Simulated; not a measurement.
Trial structure: S4Si2, start arrangement: pentagonal pyramid, atoms in the order Si-S-S-Si-S-S.

```xyz
6

Si     1.7954     0.0000    -0.1864
S      0.5548     1.7075    -0.1864
S     -1.4525     1.0553    -0.1864
Si    -1.4525    -1.0553    -0.1864
S      0.5548    -1.7075    -0.1864
S      0.0000     0.0000     0.9322
```
Charge 0, spin multiplicity 1.

Q: Where does a relaxation with PBE0-D3(BJ)/def2-TZVP, restricted take it?

A: After 23 energy evaluations the energy has fallen by 162.2 kcal/mol and the atoms rearrange to a network that is three-dimensional, 8 bonds (2 S with 2 neighbours, 2 S with 3 neighbours, 2 Si with 3 neighbours). Against the start: No longer counted as bonds: S3–S6 (2.12 → 3.14 Å), S5–S6 (2.12 → 3.36 Å). The end point (C1): minimum.

Final geometry:
```xyz
6

Si     1.7809    -0.2942    -0.0013
S      0.2426     1.6099    -0.0597
S     -1.5078     1.0118    -0.8893
Si    -1.2590    -1.0145     0.2048
S      0.5015    -1.7344    -0.9073
S      0.2418     0.4213     1.6529
```

Another start of this set ends 30.0 kcal/mol lower at this level (S=[Si]1S[Si]2=[S][S]12; C1). The multiplicity was held at 1; other spin states were not compared, and one may lie lower. Bonds are judged by distance (1.2 times the sum of covalent radii, 1.32 for bridging hydrogen, 1.5 where pieces are held stiffly; atoms across a flat four-ring of two O, N, S or halogen bridges, and doubly bridged s-block atoms, are not joined).
